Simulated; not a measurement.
Consider the redistribution: `F[SiH](Cl)[O][GeH3]` + `[SiH3]OC1CO1` → `[GeH3][O]C1CO1` + `F[SiH](Cl)O[SiH3]`.

Program: an electronic-structure code. Geometries: PBE0-D4/def2-TZVP. ΔE: electronic, gas phase. CBS: MP2 limit from def2 TZ/QZ plus the TZ coupled-cluster correction, frozen cores. For Ge outer-core shells are correlated without core-valence functions, which leaves a few kJ/mol of doubt a bond. Scalar relativity is left out up to krypton. One conformer a species, not always the lowest.

| species | CCSD(T)/CBS(def2) energy (Eh) |
| --- | --- |
| `F[SiH](Cl)[O][GeH3]` | -3002.53092 |
| `[SiH3]OC1CO1` | -519.11604 |
| `[GeH3][O]C1CO1` | -2306.12135 |
| `F[SiH](Cl)O[SiH3]` | -1215.52253 |

Q: Work out ΔE.

A: ΔE = (-2306.12135) + (-1215.52253) − (-3002.53092) − (-519.11604) = 0.00308 Eh = +0.08 eV.

Largest T1 diagnostic among the species: 0.012.

Wall-clock times of runs on species here: PBE0-D4/def2-TZVP vibrational analysis (2 runs), 1.8 to 2.3 min each. They ran on 4 threads of Arm Neoverse V2. Shared hosts; development build.
